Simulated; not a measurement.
Calculated with an electronic-structure code (gas phase, PBE0-D4/def2-TZVP geometries, no zero-point term in ΔE). CCSD(T)/CBS is the MP2 limit (def2-TZVPP, def2-QZVPP) plus CCSD(T) − MP2 in def2-TZVPP, frozen cores. DFT in def2-TZVPP. For Ga outer-core shells are correlated without core-valence functions, which leaves a few kJ/mol of doubt a bond. Scalar relativity is left out up to krypton. One conformer a species, not always the lowest.

Consider the substitution at a C–Ga bond: `C[CH](C)[Ga]([CH](C)C)[CH](C)C` + `BNC(C)C` → `BN(C(C)C)C(C)C` + `C[CH](C)[GaH][CH](C)C`.

| level | ΔE (kJ/mol) |
| --- | --- |
| revPBE | 45.5 |
| r2SCAN | 32.1 |

(1) What does CCSD(T)/CBS give? (Best estimate.)

Largest T1 diagnostic among the species: 0.011.

## Answers

(1) The program gave: +33.5 kJ/mol. The listed levels differ from it by 12.0, -1.4 kJ/mol.

The D4 term adds −3.8 kJ/mol with B3LYP and −1.4 kJ/mol with PBE0; it sums over pairs of atoms, weighted by their polarisabilities, and B3LYP, whose exchange is more repulsive, gets the larger term. From BLYP to BHLYP (50 % exact exchange), in def2-TZVPP and without D4, ΔE moves by −9.1 kJ/mol. Leaving LDA and LC-ωPBE aside and taking each functional with its dispersion term where it has one, the values, not all of them listed here, spread over 16.0 kJ/mol, from B97M-V to B2PLYP. LDA lies −20.3 kJ/mol from PBE without D4.

B3LYP here is the variant with VWN-RPA as its local correlation; programs differ in this.

CCSD(T)/CBS has its own doubt, a few kJ/mol and more with outer-core shells, so smaller differences from it don't rank the levels.

Wall times of runs on species here (15 to 31 atoms): PBE0-D4/def2-TZVPP single point (4 runs), 2.6 to 9.5 s each on 4 to 11 threads, plus one NVIDIA H100 GPU for 3 of the runs; PBE0-D4/def2-TZVP vibrational analysis, 2.9 min on 4 threads. They ran on AMD EPYC 7R13 or Arm Neoverse V2 (where recorded). Some hosts and some GPUs were shared with other jobs. The program was a development build.
